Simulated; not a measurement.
Fractional charge and spin in the 6s shell of mendelevium: the spin-up occupation runs from 0 to 1 and the spin-down occupation from 0 to 1; the fullest corner is Md2+, [Xe] 4f14 5d10 5f(up 6.5, down 6.5) 6p6 6s(up 1, down 1). Method: scalar-relativistic Kohn-Sham, PBEsol, spin-polarised, spherical densities, finite nucleus; Fermi nuclear charge, rms radius of each element as measured or else 0.836 A^(1/3) + 0.57 fm; computed with a radial shooting solver on a logarithmic mesh with Libxc functionals. Energy (eV) minus the two flat planes that join the four corners (they meet along the diagonal where the two added fractions sum to one electron); zero is where a piecewise linear energy would lie.

down \ up,0,0.25,0.5,0.75,1
0,0.000,-1.426,-1.895,-1.415,0.000
0.25,-1.426,-1.845,-1.317,0.146,-1.346
0.5,-1.895,-1.317,0.194,-1.250,-1.786
0.75,-1.415,0.146,-1.250,-1.738,-1.332
1,0.000,-1.346,-1.786,-1.332,0.000

Corners above the fullest one (they belong to Md3+ and the next ion): (up 1, down 0) 83.770 eV, (up 0, down 1) 83.770 eV, (up 0, down 0) 183.05 eV. With half an added electron in each spin the energy lies 0.194 eV from the planes, and with half an added electron in spin up alone -1.895 eV. The planes are only a guide here: the flat-plane condition holds for ground states with one frontier orbital, while this shell lies below other occupied shells, so the corners above the fullest one are inner-hole states and not the ground states of those ions.

Time and hardware: 15 timed runs behind this needed 0.28 to 0.31 s of wall time each (median 0.29 s), on one thread (processor not recorded).
